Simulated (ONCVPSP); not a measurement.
PBE ONCV dataset for Cr (Z = 24), scalar-relativistic all-electron reference.

- Element: Cr
- Generator: ONCVPSP 4.0.1
- Type: optimised norm-conserving Vanderbilt (ONCV)
- Functional: PBE
- Relativity: scalar-relativistic
- Frozen core: [Ne] 3s2
- Valence charge: 12
- Reference configuration: 3p6 3d3 (charge +3)
- Partial waves: s scattering state at 0.46 Ha: rc 1.40 bohr, ncon 4, nbas 8, qcut 5.2 1/bohr, 2 projectors, debl 3.1 Ha; 3p: rc 1.40 bohr, ncon 3, nbas 8, qcut 11.9 1/bohr, 2 projectors, debl 3.6 Ha; 3d: rc 1.05 bohr, ncon 3, nbas 5, qcut 9.3 1/bohr, 2 projectors, debl 1.5 Ha
- Local potential: polynomial inside 0.70 bohr (lpopt 5, dvloc0 2 Ha)
- Core correction: polynomial model core, fcfact 0.45

Problem. Does the generator finish with these settings?

Solution. No. ONCVPSP 4.0.1 stopped with "test_data: must have ncon+3 <= nbas <= ncon+5, l= 2": the input breaks a rule of the program on the basis size: nbas must lie between ncon + 3 and ncon + 5.

Timing: the ONCVPSP run behind this lasted 0.01 s of wall time on one thread (processor not recorded).
